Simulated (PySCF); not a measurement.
A series of related molecules

Computed, not measured: PySCF 2.14.0, TDDFT wB97X-D/aug-cc-pVDZ circular dichroism and optical rotation, one conformer, gas phase. Geometry: GFN2-xTB.

Each molecule in one low-energy conformer. The parent is C#C[Si@@H]1[SiH2][SiH2][Si@H]1F.

How does the specific rotation at 589.3 nm (origin-invariant length gauge) change along this series?
- C#C[Si@@H]1[SiH2][SiH2][Si@H]1F (base)
- C#C[Si@@H]1[SiH2][SiH2][Si@@H]1F (diastereomer)


```csv
molecule,[α]589 (deg dm⁻¹ (g/mL)⁻¹),S1 (eV),"R(S1), velocity form (10⁻⁴⁰ esu² cm²)"
C#C[Si@@H]1[SiH2][SiH2][Si@H]1F,+31.6,4.08,+7.6
C#C[Si@@H]1[SiH2][SiH2][Si@@H]1F,+17.2,4.07,-5.2
```
The specific rotation at 589.3 nm (origin-invariant length gauge) is lowest for C#C[Si@@H]1[SiH2][SiH2][Si@@H]1F and highest for C#C[Si@@H]1[SiH2][SiH2][Si@H]1F.

Timing: of two timed runs behind this (inputs of 14 atoms), the shorter took 3.3 min of wall time and the longer 3.4 min, on one thread of Arm Neoverse N1. The hosts were shared with other jobs, which can slow a run.
